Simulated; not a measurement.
One reagent, a row of partners

Four-centre ligand exchange: H₂ meets different compounds of Ga. Each row is one chosen step, not always the lowest open to these reactants.

Gas-phase electronic energies, without zero-point energy, by CCSD(T) at an estimated basis limit (MP2 extrapolated from triple and quadruple zeta, plus CCSD(T) − MP2 in triple zeta); the program, def2-TZVPP and QZVPP, frozen cores, on PBE0-D4/def2-TZVP structures. Extrapolation: Hartree–Fock as exp(−7.88 √X), correlation as X^−2.97. All energies, in eV, count from the separated reactants, without counterpoise correction; the start and end structures are the complexes reached by relaxing down from the saddle, and deeper ones may exist. Brackets give SMILES, or, where every atom is bracketed, only which atoms are joined. Steps whose reference was doubtful or whose search ended elsewhere are left out.

| reactants | products | broken | formed | start structure | saddle | end structure | saddle by PBE-D4/TZ |
| --- | --- | --- | --- | --- | --- | --- | --- |
| GaNH₄O₂ ([NH2][Ga]([OH])[OH]) + H₂ | GaH₃O₂ ([OH][GaH][OH]) + NH₃, still joined by a dative Ga–N bond | Ga–N, H–H | Ga–H, H–N | -0.042 | 1.149 | -0.946 | 0.804 |
| GaH₃O₃ ([OH][Ga]([OH])[OH]) + H₂ | GaH₃O₂ ([OH][GaH][OH]) + H₂O, still joined by a dative Ga–O bond | Ga–O, H–H | Ga–H, H–O | -0.053 | 1.094 | -0.319 | 0.812 |
| GaH₃O ([OH][GaH2]) + H₂ | GaH₃ + H₂O, still joined by a dative Ga–O bond | Ga–O, H–H | Ga–H, H–O | -0.051 | 1.001 | -0.071 | 0.738 |
| GaH₃SO₂ ([OH][Ga]([OH])[SH]) + H₂ | GaH₃O₂ ([OH][GaH][OH]) + H₂S, still joined by a dative Ga–S bond | Ga–S, H–H | Ga–H, H–S | -0.043 | 1.542 | 0.307 | 1.189 |
| CH₃ClFGa ([CH3][Ga]([F])[Cl]) + H₂ | CH₄ClGa ([CH3][GaH][Cl]) + HF | F–Ga, H–H | F–H, Ga–H | -0.074 | 1.116 | 0.345 | 0.835 |
| GaH₂F ([F][GaH2]) + H₂ | GaH₃ + HF | F–Ga, H–H | F–H, Ga–H | -0.082 | ? | 0.561 | 0.761 |

Fit a straight line of the saddle against the PBE-D4 saddle to the 5 complete rows, and use it to predict the missing value.

Means: x̄ = 0.876, ȳ = 1.180. Σ(x − x̄)(y − ȳ) = 0.1484 and Σ(x − x̄)² = 0.128, so the slope is 1.159 (correlation 0.99). For x = 0.761: y = 1.180 + 1.159 × (0.761 − (0.876)) = 1.047 eV. The calculation gives 1.045 eV, so the line misses by 0.002 eV.

Above its own start structure that saddle lies 1.126 eV.

How do the PBE-D4 saddles lie against the coupled-cluster estimate?

All lower, by 0.264 to 0.353 eV.

T1 diagnostic: at most 0.016. The filled d shells of Ga are correlated in sets not built for that, so values that involve them are less sure.

For scale, one of the runs: CCSD(T)/def2-TZVPP, 225 basis functions, launched by `dft run in.yaml --threads 4 --pin off --events-out ev --progress --plain --max-ram 9574MiB`. Time: 2 min of wall clock on 4 CPU threads of an Arm Neoverse V1; the host was shared. Peak host memory: 3.9 GiB.
